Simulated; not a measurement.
Species: Ac3+. Configuration: [Rn].

Method: Dirac Kohn-Sham, BLYP, spin-unpolarised, spherical densities, finite nucleus; Fermi nuclear charge, rms radius 5.6697 fm; computed with a radial shooting solver on a logarithmic mesh with Libxc functionals.

Energy parts (Ry):
| part | energy |
|---|---|
| total | -51546.8622 |
| kinetic | 62006.6231 |
| electron-nucleus | -131883.8406 |
| Hartree | 19232.3822 |
| exchange-correlation | -902.0268 |

Orbitals (lengths in bohr, moments of r in powers of bohr):
orbital  occ.  eigenvalue (Ry)      <r^2>
1s1/2       2        -7848.758  0.0002874
2s1/2       2        -1448.860   0.004257
2p1/2       2        -1396.825   0.002950
2p3/2       4        -1157.933   0.004120
3s1/2       2        -362.4127    0.02752
3p1/2       2        -338.5162    0.02479
3p3/2       4        -283.9720    0.03097
3d3/2       4        -245.2145    0.02334
3d5/2       6        -233.9588    0.02500
4s1/2       2        -91.19848     0.1288
4p1/2       2        -80.49722     0.1290
4p3/2       4        -66.52334     0.1576
4d3/2       4        -49.22354     0.1587
4d5/2       6        -46.63264     0.1680
4f5/2       6        -23.96036     0.1666
4f7/2       8        -23.30784     0.1714
5s1/2       2        -20.79391     0.5715
5p1/2       2        -16.75683     0.6280
5p3/2       4        -13.61665     0.7695
5d3/2       4         -7.71303      1.015
5d5/2       6         -7.25833      1.079
6s1/2       2         -4.52919      2.825
6p1/2       2         -3.39298      3.546
6p3/2       4         -2.87512      4.434

The highest occupied level is 6p3/2 at -39.118 eV. The density falls to 0.001 e/bohr^3 at r = 3.71 bohr.

The calculation behind this took 0.19 s of wall time on one thread (processor not recorded).
